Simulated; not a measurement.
All-electron atom: Rg14+ in [Xe] 4f14 5d9 5f14 6s2 6p4 (not the ground configuration). All-electron calculation, scalar-relativistic Kohn-Sham, r2SCAN, spin-polarised, spherical densities, finite nucleus; open shells are filled with parallel spins first (spin-orbit coupling, left out, can overturn this in heavy ions); meta-GGA in the generalised Kohn-Sham scheme; Fermi nuclear charge, rms radius 6.05 fm (estimated from 0.836 A^(1/3) + 0.57 fm). Program: a radial shooting solver on a logarithmic mesh with Libxc functionals.

Normalised radial functions P(r) = r R(r), r in bohr:

| r | 5f down |
|---|---|
| 0.0009127 | 0.0000 |
| 0.001217 | 0.0000 |
| 0.001611 | 0.0000 |
| 0.002131 | 0.0000 |
| 0.00282 | 0.0000 |
| 0.003761 | 0.0000 |
| 0.004976 | 0.0000 |
| 0.006584 | 0.0001 |
| 0.008781 | 0.0004 |
| 0.01162 | 0.0010 |
| 0.01537 | 0.0026 |
| 0.0205 | 0.0069 |
| 0.02713 | 0.0172 |
| 0.0359 | 0.0407 |
| 0.0475 | 0.0908 |
| 0.06335 | 0.1904 |
| 0.08382 | 0.3511 |
| 0.1109 | 0.5629 |
| 0.1479 | 0.7495 |
| 0.1957 | 0.7378 |
| 0.259 | 0.3752 |
| 0.3454 | -0.3370 |
| 0.457 | -1.0432 |
| 0.6046 | -1.3527 |
| 0.8 | -1.1482 |
| 1.067 | -0.6655 |
| 1.412 | -0.2609 |
| 1.868 | -0.0612 |
| 2.491 | -0.0067 |
| 3.297 | -0.0003 |

5f down: eigenvalue -307.16 eV, 1 radial node at r = 0.305 bohr, <r> = 0.693 bohr, 90 % of the charge inside 1.03 bohr.

Timing: the calculation behind this needed 0.37 s on one thread (processor not recorded).
